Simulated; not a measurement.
What each rung costs, and what it gives

The pair of CH2O (SMILES C=O, atoms 1–4) and SiH3F (SMILES [SiH3]F, atoms 5–9), both closed shells, in one local arrangement (a lower one may exist), relaxed at PBE0-D4/def2-TZVP:

```
9
angstrom
C -0.1433 0.0362 -2.0476
O -0.1276 -0.8714 -1.2652
H -0.0787 1.0887 -1.7172
H -0.2235 -0.1428 -3.1375
Si 0.1133 -0.0697 1.6382
F 0.0951 1.2772 0.7614
H 1.2896 -0.8843 1.2657
H -1.1588 -0.7988 1.4483
H 0.2342 0.3649 3.0539
```

Interaction energies are counterpoise-corrected; the time is that of the whole pair.

Basis: as named in each row; cores frozen in the correlated methods. B3LYP uses VWN-RPA correlation. Extrapolation: Hartree–Fock as exp(−7.88 √X), correlation as X^−2.97.

Times are rough, for one single point on 4 threads of a shared host (Arm Neoverse V1).

The estimate by CCSD(T) at an estimated basis limit (MP2 extrapolated from triple and quadruple zeta, plus CCSD(T) − MP2 in triple zeta) is -3.71 kcal/mol.

```json
{"method": "HF", "basis": "STO-3G", "time (s)": "under 1", "interaction energy (kcal/mol)": "0.67", "method less estimate": "4.38"}
{"method": "PBE-D4", "basis": "STO-3G", "time (s)": "under 1", "interaction energy (kcal/mol)": "-0.74", "method less estimate": "2.98"}
{"method": "SPW92", "basis": "def2-SVP", "time (s)": "under 1", "interaction energy (kcal/mol)": "-5.14", "method less estimate": "-1.43"}
{"method": "PBE-D4", "basis": "def2-SVP", "time (s)": "under 1", "interaction energy (kcal/mol)": "-3.27", "method less estimate": "0.44"}
{"method": "B3LYP-D4", "basis": "6-31G", "time (s)": "under 1", "interaction energy (kcal/mol)": "-4.17", "method less estimate": "-0.46"}
{"method": "PBE0-D4", "basis": "def2-SVP", "time (s)": "under 1", "interaction energy (kcal/mol)": "-3.59", "method less estimate": "0.12"}
{"method": "PBE-D4", "basis": "def2-TZVPPD", "time (s)": "2", "interaction energy (kcal/mol)": "-3.53", "method less estimate": "0.19"}
{"method": "CCSD(T)", "basis": "def2-SVP", "time (s)": "2", "interaction energy (kcal/mol)": "-2.01", "method less estimate": "1.70"}
{"method": "revPBE-D4", "basis": "def2-TZVPPD", "time (s)": "2", "interaction energy (kcal/mol)": "-3.14", "method less estimate": "0.57"}
{"method": "BLYP-D4", "basis": "def2-TZVPPD", "time (s)": "2", "interaction energy (kcal/mol)": "-3.33", "method less estimate": "0.38"}
{"method": "wB97M-V", "basis": "def2-SVP", "time (s)": "3", "interaction energy (kcal/mol)": "-3.68", "method less estimate": "0.03"}
{"method": "B3LYP-D4", "basis": "def2-TZVPPD", "time (s)": "3", "interaction energy (kcal/mol)": "-3.71", "method less estimate": "0.00"}
{"method": "PBE0-D4", "basis": "def2-TZVPPD", "time (s)": "3", "interaction energy (kcal/mol)": "-3.67", "method less estimate": "0.04"}
{"method": "HSE06-D4", "basis": "def2-TZVPPD", "time (s)": "3", "interaction energy (kcal/mol)": "-3.62", "method less estimate": "0.09"}
{"method": "r2SCAN-D4", "basis": "def2-TZVPPD", "time (s)": "4", "interaction energy (kcal/mol)": "-3.84", "method less estimate": "-0.13"}
{"method": "wB97X-V", "basis": "def2-TZVPPD", "time (s)": "6", "interaction energy (kcal/mol)": "-3.80", "method less estimate": "-0.09"}
{"method": "B2PLYP", "basis": "def2-TZVPPD", "time (s)": "6", "interaction energy (kcal/mol)": "-2.53", "method less estimate": "1.18"}
{"method": "B97M-V", "basis": "def2-TZVPPD", "time (s)": "8", "interaction energy (kcal/mol)": "-3.79", "method less estimate": "-0.08"}
{"method": "wB97M-V", "basis": "def2-TZVPPD", "time (s)": "9", "interaction energy (kcal/mol)": "-3.90", "method less estimate": "-0.19"}
{"method": "MP2", "basis": "def2-QZVPPD", "time (s)": "25", "interaction energy (kcal/mol)": "-3.41", "method less estimate": "0.30"}
{"method": "CCSD(T)", "basis": "def2-TZVPPD", "time (s)": "130", "interaction energy (kcal/mol)": "-3.29", "method less estimate": "0.42"}
```

No T1 diagnostic of these runs exceeds 0.017.
